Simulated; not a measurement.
Results of a calculation; reference values are marked as such.
Mg, 12 electrons, occupied as [He] 2s1 2p6 3s2 3d1 (not the ground configuration).

Level of theory: non-relativistic Kohn-Sham, r2SCAN, spin-polarised, spherical densities, point nucleus; open shells are filled with parallel spins first; meta-GGA in the generalised Kohn-Sham scheme (a radial shooting solver on a logarithmic mesh with Libxc functionals).

Energy parts (eV):
part                      energy
total                  -5351.860
kinetic                 5342.473
electron-nucleus      -12657.017
Hartree                 2384.298
exchange-correlation    -421.614

Orbitals (lengths in bohr, moments of r in powers of bohr; <r^-3> diverges for s and p1/2):
1s up: occ. 1; eigenvalue (eV) -1293.594; <r> 0.1308; <r^4> 0.001385; <1/r> 11.59
1s down: occ. 1; eigenvalue (eV) -1292.024; <r> 0.1309; <r^4> 0.001385; <1/r> 11.58
2s up: occ. 1; eigenvalue (eV) -104.3065; <r> 0.6732; <r^4> 0.5424; <1/r> 2.168
2s down: occ. 0; eigenvalue (eV) -100.4921; <r> 0.6781; <r^4> 0.5652; <1/r> 2.155
2p up: occ. 3; eigenvalue (eV) -69.8652; <r^-3> 27.63; <r> 0.6482; <r^4> 0.6287; <1/r> 2.039
2p down: occ. 3; eigenvalue (eV) -66.5485; <r^-3> 27.59; <r> 0.6538; <r^4> 0.6678; <1/r> 2.031
3s up: occ. 1; eigenvalue (eV) -10.7270; <r> 2.541; <r^4> 91.26; <1/r> 0.5259
3s down: occ. 1; eigenvalue (eV) -10.4984; <r> 2.539; <r^4> 89.90; <1/r> 0.5269
3p up: occ. 0; eigenvalue (eV) -5.4185; <r^-3> 1.512; <r> 3.131; <r^4> 242.7; <1/r> 0.4246
3p down: occ. 0; eigenvalue (eV) -5.1129; <r^-3> 1.672; <r> 2.988; <r^4> 177.6; <1/r> 0.4413
3d up: occ. 1; eigenvalue (eV) -0.6640; <r^-3> 0.01095; <r> 8.611; <r^4> 14810; <1/r> 0.1496
4s up: occ. 0; eigenvalue (eV) -1.5632; <r> 8.164; <r^4> 8540; <1/r> 0.1552

The highest occupied level is 3d up at -0.664 eV. The configuration is held as typed, so some empty levels lie below it. The density falls to 0.001 e/bohr^3 at r = 4.27 bohr. Virial ratio -V/T = 2.00176. Summed over all electrons, <r^2> = 108.3 bohr^2, which gives a Langevin (diamagnetic) susceptibility term of -85.7 x 10^-6 cm^3/mol. Spin moment in Bohr magnetons: 2. The electron density at the nucleus is 1067 e/bohr^3.

Run time: the run behind this needed 0.18 s (wall time) on one thread (processor not recorded).
